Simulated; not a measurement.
The input:
Input:
```yaml
crystal:
  periodic: [false, false, false]
  atoms:
    - {symbol: O, position_ang: [1.13637858, -0.23245903, 0.05644501]}
    - {symbol: O, position_ang: [0.00065138, 0.46397079, -0.01013412]}
    - {symbol: O, position_ang: [-1.13702995, -0.23151176, -0.04631090]}
basis:
  gaussian:
    orbitals: 6-31G__.json
hamiltonian:
  xc: blyp
total_charge: -1
magnetization: {spin_polarized: true, initial_magnetization: 1}
```
The basis file holds 6-31G** in the JSON format of the Basis Set Exchange.

Problem. What does this run give for the total energy, <S^2>?

Solution. 
| Property | Value |
|---|---|
| total energy | -225.459385 Ha |
| <S^2> | 0.751 |

A gas-phase anion may not be bound at this level; its values then depend on the basis.
